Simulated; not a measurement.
Fl, 114 electrons, occupied as [Rn] 5f14 6d10 7s2 7p2 (a chosen configuration; the ground configuration is not known). Calculated with a radial shooting solver on a logarithmic mesh with Libxc functionals: Dirac Kohn-Sham, XLYP, spin-unpolarised, spherical densities, finite nucleus; open shells fill j = l - 1/2 first; Fermi nuclear charge, rms radius 6.1 fm (estimated from 0.836 A^(1/3) + 0.57 fm).

Normalised radial functions P(r) = r R(r) (large component), r in bohr:

r            5f5/2    6p3/2    7p1/2
0.0008552   0.0000   0.0026   0.0139
0.001197    0.0000   0.0048   0.0177
0.001661    0.0000   0.0084   0.0224
0.002325    0.0000   0.0149   0.0286
0.003227    0.0000   0.0257   0.0363
0.004516    0.0001   0.0437   0.0463
0.006268    0.0002   0.0713   0.0579
0.008772    0.0005   0.1124   0.0704
0.01227     0.0017   0.1652   0.0798
0.01704     0.0049   0.2171   0.0787
0.02384     0.0144   0.2408   0.0564
0.0331      0.0392   0.1878   0.0059
0.04632     0.1010   0.0167  -0.0653
0.0643      0.2281  -0.2166  -0.1089
0.08998     0.4492  -0.3186  -0.0598
0.1249      0.7010  -0.0694   0.0763
0.1748      0.7842   0.3651   0.1456
0.2446      0.3968   0.3197  -0.0136
0.3395     -0.4399  -0.3308  -0.2011
0.4751     -1.2222  -0.5879  -0.0575
0.6595     -1.3270   0.1859   0.2610
0.9229     -0.8530   1.0318   0.2296
1.281      -0.3492   1.0020  -0.1956
1.793      -0.0844   0.4807  -0.5856
2.489      -0.0118   0.1276  -0.6530
3.483      -0.0007   0.0163  -0.4790
4.873      0.0000   0.0008  -0.2493
6.765      0.0000   0.0000  -0.0910
9.467      0.0000   0.0000  -0.0189
13.14      0.0000   0.0000  -0.0021

5f5/2: eigenvalue -98.157 eV, 1 radial node at r = 0.290 bohr, <r> = 0.667 bohr, 90 % of the charge inside 0.999 bohr. 6p3/2: eigenvalue -64.161 eV, 4 radial nodes at r = 0.0475, 0.132, 0.292, 0.622 bohr, <r> = 1.17 bohr, 90 % of the charge inside 1.66 bohr. 7p1/2: eigenvalue -4.884 eV, 5 radial nodes at r = 0.0341, 0.105, 0.240, 0.503, 1.12 bohr, <r> = 2.85 bohr, 90 % of the charge inside 4.36 bohr.

Run time: the run behind this took 0.21 s of wall time on one thread of Arm Neoverse V2. The host was shared with other jobs, which can slow a run.
